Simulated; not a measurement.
```yaml
crystal:
  periodic: [false, false, false]
  atoms:
    - {symbol: V, position_ang: [1.136191, 1.171995, 1.174931]}
    - {symbol: Br, position_ang: [0.989243, 0.841041, 4.209180]}
    - {symbol: O, position_ang: [1.105323, 0.901855, -1.580883]}
    - {symbol: C, position_ang: [1.606769, -0.679392, -2.331787]}
    - {symbol: C, position_ang: [2.037912, -0.257296, -4.137533]}
    - {symbol: C, position_ang: [2.810301, 1.485324, -3.939648]}
    - {symbol: C, position_ang: [1.667225, 2.286127, -2.646334]}
    - {symbol: H, position_ang: [0.563570, -1.576584, -2.178541]}
    - {symbol: H, position_ang: [2.719433, -1.147778, -1.644446]}
    - {symbol: H, position_ang: [2.898328, -1.186262, -4.697407]}
    - {symbol: H, position_ang: [0.893130, -0.203820, -4.921917]}
    - {symbol: H, position_ang: [4.094913, 1.384824, -3.426497]}
    - {symbol: H, position_ang: [2.862710, 2.211269, -5.117200]}
    - {symbol: H, position_ang: [2.280410, 3.222296, -1.836044]}
    - {symbol: H, position_ang: [0.536222, 2.856526, -3.218680]}
    - {symbol: Br, position_ang: [4.177879, 1.083527, 0.878323]}
    - {symbol: O, position_ang: [-1.613099, 1.079342, 0.874939]}
    - {symbol: C, position_ang: [-2.357234, 1.541443, -0.721774]}
    - {symbol: C, position_ang: [-4.174884, 1.946606, -0.324936]}
    - {symbol: C, position_ang: [-4.010912, 2.742574, 1.410540]}
    - {symbol: C, position_ang: [-2.709029, 1.630039, 2.239064]}
    - {symbol: H, position_ang: [-2.177429, 0.486774, -1.600446]}
    - {symbol: H, position_ang: [-1.684295, 2.657492, -1.202117]}
    - {symbol: H, position_ang: [-4.738670, 2.786042, -1.270530]}
    - {symbol: H, position_ang: [-4.940333, 0.789441, -0.266672]}
    - {symbol: H, position_ang: [-3.517791, 4.034148, 1.301248]}
    - {symbol: H, position_ang: [-5.197814, 2.783456, 2.121601]}
    - {symbol: H, position_ang: [-1.923785, 2.263518, 3.183040]}
    - {symbol: H, position_ang: [-3.269932, 0.492764, 2.808535]}
    - {symbol: Br, position_ang: [0.776441, 4.203730, 1.047050]}
    - {symbol: O, position_ang: [0.887175, -1.582670, 1.102188]}
    - {symbol: C, position_ang: [-0.693754, -2.350616, 1.582430]}
    - {symbol: C, position_ang: [-0.261625, -4.154123, 2.013330]}
    - {symbol: C, position_ang: [1.476168, -3.947374, 2.794061]}
    - {symbol: C, position_ang: [2.273360, -2.649800, 1.654216]}
    - {symbol: H, position_ang: [-1.579994, -2.202863, 0.529351]}
    - {symbol: H, position_ang: [-1.180194, -1.669597, 2.690904]}
    - {symbol: H, position_ang: [-1.191257, -4.720769, 2.868509]}
    - {symbol: H, position_ang: [-0.197911, -4.937254, 0.868355]}
    - {symbol: H, position_ang: [1.367424, -3.434723, 4.078035]}
    - {symbol: H, position_ang: [2.208243, -5.120869, 2.848710]}
    - {symbol: H, position_ang: [3.212101, -1.840798, 2.265244]}
    - {symbol: H, position_ang: [2.839459, -3.219551, 0.519612]}
basis:
  gaussian: {orbitals: "6-31G*"}
magnetization: {spin_polarized: false, initial_magnetization: 4}
hamiltonian: {xc: {name: B3LYP}, dispersion: d3bjatm}
```

```sh
$ dft run in.yaml --threads 4 --pin off --events-out ev --progress --plain --max-ram 46080MiB --backend cuda --devices 0, --max-vram 37GiB
```

It prints (some lines left out):

```
Functional definition: B3LYP
  name "B3LYP"
  cite "Stephens, Devlin, Chabalowski & Frisch, J. Phys. Chem. 98, 11623 (1994) doi:10.1021/j100096a001"
  cite "Becke, Phys. Rev. A 38, 3098 (1988) doi:10.1103/PhysRevA.38.3098"
  cite "Lee, Yang & Parr, Phys. Rev. B 37, 785 (1988) doi:10.1103/PhysRevB.37.785"
  cite "Vosko, Wilk & Nusair, Can. J. Phys. 58, 1200 (1980) doi:10.1139/p80-159"
  parameter a0 = 0.2
  parameter ax = 0.72
  parameter ac = 0.81
  exchange = (1 - a0 - ax)*slater_x + ax*b88_x + a0*exact_x
  correlation = (1 - ac)*vwn_rpa_c + ac*lyp_c
4275 factors; integrals over basis functions are off by at most 8.9e-4 eV
mean field evaluation 1: about -254727.6709 eV, gradient 7.8e1 eV
mean field evaluation 2: about -254728.0139 eV, gradient 7.8e1 eV
mean field evaluation 4: about -254651.9406 eV, gradient 1.1e2 eV
mean field evaluation 8: about -254741.5994 eV, gradient 4.3e-1 eV
mean field evaluation 16: about -254741.6091 eV, gradient 2.4e-5 eV
mean field evaluation 32: about -254651.9444 eV, gradient 9.8e1 eV
mean field evaluation 64: about -254741.6001 eV, gradient 4.6e-1 eV
mean field evaluation 96: about -254741.6075 eV, gradient 8.0e-2 eV
mean field evaluation 128: about -254741.5824 eV, gradient 9.9e-2 eV
mean field evaluation 160: about -254741.5623 eV, gradient 6.3e-1 eV
mean field evaluation 192: about -254741.6056 eV, gradient 4.8e-2 eV
mean field -254741.60912187 eV, -9361.5814651645 hartree, gradient 5.6e-6 eV, S^2 6.000000; 12 other end points of the search recorded, 0 dependent functions left out
reference -254741.60967779 eV, -9361.5814855940 hartree; 126, 122 occupied and 288, 292 virtual orbitals, 4275 factors
Total energy: -254743.95013987 eV, -9361.6674959890 hartree
```

It took 45 s on 4 threads of AMD EPYC 7R13 on a shared host and a share (37 GiB) of an NVIDIA H100 80GB HBM3.

The 6-31G sets use Cartesian d functions. B3LYP takes the VWN-RPA correlation.

With spin_polarized false and unpaired electrons the run is restricted open-shell.
